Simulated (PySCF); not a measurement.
Magnetic shielding above rings: a mixed set.

NICS is the negative of the GIAO shielding at a point without a nucleus: at the ring centre (0) and 1 Å above and below it (1); zz is the component along the ring normal. Level: GIAO PBE0/pcSseg-1 (PySCF, non-relativistic, gas phase) on the PBE0-D3(BJ)/def2-SVP geometries, one conformer each. Spin–orbit coupling is left out although an atom past zinc is present. Atom numbers follow the mapped SMILES.

**Question.** Order these rings by mean NICS(1)zz, lowest (most negative) first (ppm).
A. ring C1–C2–C3–C4–C8–C9 in `[cH:1]1[cH:2][cH:3][c:4]2[cH:5][o:6][cH:7][c:8]2[cH:9]1`
B. ring C5–C6–O7–Ge8–O10 in `[F:1][C:2]([F:3])([F:4])[C@@H:5]1[CH2:6][O:7][Ge@H:8]([PH2:9])[O:10]1`
C. ring C1–C2–C3–C4–C8–C9 in `[cH:1]1[cH:2][cH:3][c:4]2[o:5][cH:6][cH:7][c:8]2[cH:9]1`
D. ring C3–C4–C5–C7–C8–C9 in `[CH3:1][CH2:2][C@@H:3]1[CH2:4][C:5](=[O:6])[CH2:7][CH2:8][C:9]1=[O:10]`
E. ring C4–C5–C6 in `[F:1][B:2]([F:3])[CH:4]1[CH:5]=[CH:6]1`

**Answer.** C (-30.2), A (-18.8), E (-16.3), B (-8.0), D (2.4).

```csv
SMILES,ring,NICS(0),NICS(1),NICS(1)zz,HOMA,rms pucker (Å),ring atoms with four or more neighbours
c1ccc2occc2c1,6-membered carbocycle; formal bonds all aromatic,-10.5,-12.1,-30.2,0.96,0.00,0
c1ccc2cocc2c1,6-membered carbocycle; formal bonds all aromatic,-5.5,-8.2,-18.8,0.58,0.00,0
FB(F)C1C=C1,"3-membered carbocycle; formal bonds 1 double, 2 single",-31.9,-6.7,-16.3,–,0.00,1
FC(F)(F)[C@@H]1C[O][Ge@H]([PH2])[O]1,5-membered ring with Ge and 2 O; formal bonds all single,-8.4,-3.1,-8.0,–,0.12,3
CC[C@@H]1CC(=O)CCC1=O,6-membered carbocycle; formal bonds all single,2.4,-0.5,2.4,–,0.21,4
```

NICS(0) gives another order. The isotropic NICS(1) gives the same order. HOMA uses Krygowski's 1993 parameters; it is left out where a ring has a four-coordinate atom, a triple bond, no multiple bond or a kind of bond without parameters. NICS(1) and NICS(1)zz are means over the two faces.

Run times: 5 timed runs behind this (PBE0/pcSseg-1 NMR shielding; inputs of 9 to 22 atoms) took 7.5 to 69 s of wall time each (median 26 s), on one thread (processor not recorded).
